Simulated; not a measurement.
**Abstraction of Cl: C2H2Cl2Si + C2H5ClGa → C2H2ClSi + C2H5Cl2Ga**

Species: C2H2Cl2Si `C#C[SiH](Cl)Cl`, singlet; C2H5ClGa `C[CH2][Ga][Cl]`, doublet; C2H2ClSi `C#C[SiH]Cl`, doublet; C2H5Cl2Ga `C[CH2][Ga]([Cl])[Cl]`, singlet. A radical takes Cl: the energy is the difference in strength between the Si–Cl bond broken and the Ga–Cl bond made.

Shapes, held fixed at every level: PBE0-D4/def2-TZVP. Flexible molecules stand in one conformer, not always the lowest. Programs: an electronic-structure code. Electronic energies: no zero-point or thermal term.

```tsv
level	kind	ΔE (kJ/mol)	less CCSD(T)/def2-TZVPP
MP2/def2-TZVPP	perturbation theory	+37.1	+14.5
SPW92/def2-TZVPP	LDA	+26.6	+4.0
B3LYP-D4/def2-TZVPP	global hybrid	+30.1	+7.5
B2PLYP/def2-TZVPP	double hybrid	+27.6	+5.0
CCSD(T)/def2-SVP	coupled cluster or CI	+8.3	-14.3
CCSD/def2-SVP	coupled cluster or CI	+7.6	-15.0
CCSD/def2-TZVPP	coupled cluster or CI	+21.5	-1.1
CCSD(T)/def2-TZVPP	coupled cluster or CI	+22.6	0.0
```

The highest level, CCSD(T)/def2-TZVPP, gives ΔE = +22.6 kJ/mol; the levels span +7.6 to +37.1. The column of differences is taken from that level and isn't an error. No measured value is set beside it here. Spin contamination: C2H2ClSi (⟨S²⟩ up to 0.83). Open shells run unrestricted. Relativity is left out for Ga. Outer-core shells of Ga are correlated, in sets that cover them unevenly.

Cost: 23 timed runs behind this (inputs of 6 to 10 atoms) took 1.8 s to 8.9 min of wall time each (median 11 s), on 2 to 4 threads of Arm Neoverse V1 (where recorded). For example: B3LYP-D4/def2-TZVPP single point (4 runs), 7 to 13 s each; CCSD(T)/def2-TZVPP single point (4 runs), 3.1 to 8.9 min each. This isn't a like-for-like benchmark. Some hosts were shared with other jobs. The program was a development build.
